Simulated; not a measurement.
Reaction (formal loss of a carbene): `BN(C)CF` → `BNC` + `[CH]F`

Calculated with an electronic-structure code (gas phase, PBE0-D4/def2-TZVP geometries, no zero-point term in ΔE). CCSD(T)/CBS adds triple-zeta CCSD(T) − MP2 to the extrapolated MP2 energy (def2 sets, frozen cores). This one scheme is used for every species. Functionals use def2-TZVPP. Each species was taken in one conformer, which may not be the lowest.

| species | r2SCAN-D4 energy (Eh) |
| --- | --- |
| `BN(C)CF` | -259.85298 |
| `BNC` | -121.30957 |
| `[CH]F` | -138.39498 |

Task: Work out ΔE.

Result: ΔE = (-121.30957) + (-138.39498) − (-259.85298) = 0.14843 Eh = +389.7 kJ/mol. CCSD(T)/CBS gives +369.6 kJ/mol.

Largest T1 diagnostic among the species: 0.018.

From PBE to PBE0 (25 % exact exchange), in def2-TZVPP and without D4, ΔE moves by +9.9 kJ/mol. The D4 term adds +12.2 kJ/mol with B3LYP and +6.5 kJ/mol with PBE0; it sums over pairs of atoms, weighted by their polarisabilities, and B3LYP, whose exchange is more repulsive, gets the larger term. In def2-TZVPP, CCSD(T) changes the Hartree–Fock value by +41.3 kJ/mol (the triples alone add +3.6 kJ/mol) and MP2 changes it by +69.2 kJ/mol.

B3LYP here is the variant with VWN-RPA as its local correlation; programs differ in this.

Wall times of runs on species here (3 to 12 atoms): PBE0-D4/def2-TZVPP single point (3 runs), 0.71 to 2.1 s each; PBE0-D4/def2-TZVP vibrational analysis (2 runs), 5.5 to 28 s each. They ran on 2 to 4 threads of Arm Neoverse V2 (where recorded). Some hosts were shared, so the times are rough. The program was a development build.
